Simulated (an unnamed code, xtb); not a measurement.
# Two structures of C3FZn−

Structure a: a singlet given by its coordinates. Structure b: a triplet given by its coordinates. Both are isolated ions in the gas phase, relaxed with PBE0-D3(BJ)/def2-SVPD.

a (Å):

```xyz
5

C    -0.1257   -0.3916   -0.7372
C     1.1037   -1.0367   -0.6583
C     0.8770    0.0790   -1.5779
F    -3.6039   -0.1179    0.4521
Zn   -1.9047   -0.2521   -0.1295
```

Close contacts (Å): C1–C2 1.39, C1–C3 1.39, C1–Zn5 1.89, C2–C3 1.46, F4–Zn5 1.80.

b (Å):

```xyz
5

C     0.0000    0.0000   -0.3009
C     0.0000    0.0000   -1.5984
C     0.0000    0.0000   -2.9118
F     0.0000    0.0000    3.2993
Zn    0.0000    0.0000    1.5117
```

Close contacts (Å): C1–C2 1.30, C1–Zn5 1.81, C2–C3 1.31, F4–Zn5 1.79.

Question: Estimate E(b) − E(a) at the level CCSD(T)/def2-SVPD.

Answer: Calculated at CCSD(T)/def2-SVPD: E(b) − E(a) = −28.8 kJ/mol, so structure b lies lower.

Level by level:

```json
{"level": "PBE0-D3(BJ)/def2-SVPD", "geometry": "PBE0-D3(BJ)/def2-SVPD", "E(b) − E(a) (kJ/mol)": "−25.4", "departure from the last row (kJ/mol)": "+3.3", "job, with rough time for the two": "optimisation, 69 s"}
{"level": "HF/def2-SVPD", "geometry": "PBE0-D3(BJ)/def2-SVPD", "E(b) − E(a) (kJ/mol)": "−93.7", "departure from the last row (kJ/mol)": "−64.9", "job, with rough time for the two": "part of the CCSD(T) run"}
{"level": "MP2/def2-SVPD", "geometry": "PBE0-D3(BJ)/def2-SVPD", "E(b) − E(a) (kJ/mol)": "+15.5", "departure from the last row (kJ/mol)": "+44.3", "job, with rough time for the two": "part of the CCSD(T) run"}
{"level": "CCSD(T)/def2-SVPD", "geometry": "PBE0-D3(BJ)/def2-SVPD", "E(b) − E(a) (kJ/mol)": "−28.8", "departure from the last row (kJ/mol)": "", "job, with rough time for the two": "single point, 49 s"}
```

MP2/def2-SVPD puts the two in the other order. The largest departure from CCSD(T)/def2-SVPD is that of HF/def2-SVPD, 64.9 kJ/mol. Levels run at GFN2-xTB geometries aren't shown. MP2 in a larger basis moves the difference by +7.5 kJ/mol, a step that isn't added because spin contamination makes open-shell MP2 unreliable in this search.

With harmonic frequencies from PBE0-D3(BJ)/def2-SVPD (ideal gas, rigid rotor, one conformer each, 298.15 K, 1 atm): the zero-point term adds +0.5 kJ/mol; ΔH is −27.2 and ΔG −28.4 kJ/mol.

Open shells are spin-unrestricted, with notable spin contamination under HF/def2-SVPD, MP2/def2-SVPD, CCSD(T)/def2-SVPD. The correlated steps freeze 9 core orbitals; the last core shell of Zn is correlated, in a basis made for valence electrons. ΔG holds the spin degeneracy. Codes used: unnamed code; the last row on 2 threads of Arm Neoverse V2 on a shared host.

Run times: on 2 threads of Arm Neoverse V2. The machines were shared, and the unnamed code was a development build.
